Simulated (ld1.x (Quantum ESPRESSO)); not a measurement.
Pseudopotential generation for U (Z = 92): PAW, PBEsol, scalar-relativistic.

```
Element                 : U (Z = 92)
Generator               : ld1.x (Quantum ESPRESSO) 7.5
Type                    : PAW
Functional              : PBEsol
Relativity              : scalar-relativistic
Frozen core             : [Xe] 4f14 5d10
Valence charge          : 14
Reference configuration : 5f3 6s2 6p6 6d1 7s2 7p0
Partial waves           : 6s (bound): rcut 2.20, rcutus 2.90 bohr; 7s (bound): rcut 2.20, rcutus 2.90 bohr; 6p (bound): rcut 3.02, rcutus 3.56 bohr; 7p (bound, empty): rcut 3.02, rcutus 3.56 bohr; 6d (bound): rcut 4.08, rcutus 5.22 bohr; 6d channel at 0.45 Ry: rcut 4.08, rcutus 5.22 bohr; 5f (bound): rcut 1.12, rcutus 1.36 bohr; 5f channel at 1.5 Ry: rcut 1.12, rcutus 1.36 bohr
Local potential         : all-electron potential smoothed inside 1.78 bohr (lloc = -1)
Core correction         : Bessel-smoothed model core inside 1.20 bohr
Augmentation charge     : PSQ, inside the norm-conserving radii
```

Poles of the logarithmic derivatives, all-electron (AE) and pseudo (PS). Narrow ghost or core levels that the grid stepped over were put in at their known energies. s: poles at -0.2, 1.5, 4.1 (AE) and -3.5, -0.2, 1.6, 4.7 (PS) Ry. p: poles at 0.3, 2.2, 4.9 (AE) and 0.2, 1.3, 4.3 (PS) Ry. d: poles at -0.1, 1.1, 3.3 (AE) and -0.1, 1.0, 1.9, 4.0 (PS) Ry. f: poles at 0.9, 2.6, 5.0 (AE) and 0.9, 2.6, 5.0 (PS) Ry. Test radius 5.67 bohr.

- Ghost test: ghost state, extra bound levels that the all-electron valence spectrum of the same l lacks: s at -47.5 eV (p not tested); a true bound ghost makes a file unfit for plane-wave use (spherical-Bessel basis up to 400 Ry, 20 bohr box)
- Configuration tests: test run stopped at test 1 of 7 (negative rho)
- Lowest eigenvalue of the overlap operator: -0.56 (p channel); it is negative, so in a basis up to 400 Ry S is not positive definite and the file is unfit for use
- Density cutoff estimated by the generator: 522 Ry

Note: ghost state, extra bound levels that the all-electron valence spectrum of the same l lacks: s at -47.5 eV (p not tested). A true bound ghost makes a file unfit for plane-wave use. Its overlap operator is not positive definite in a basis up to 400 Ry (lowest eigenvalue p -0.56), so the file is unfit for use: the generalised eigenproblem breaks down once the basis is large enough, and its test numbers describe a broken file.

Timing: the run behind this needed 1.6 s (wall time) on one thread (processor not recorded).
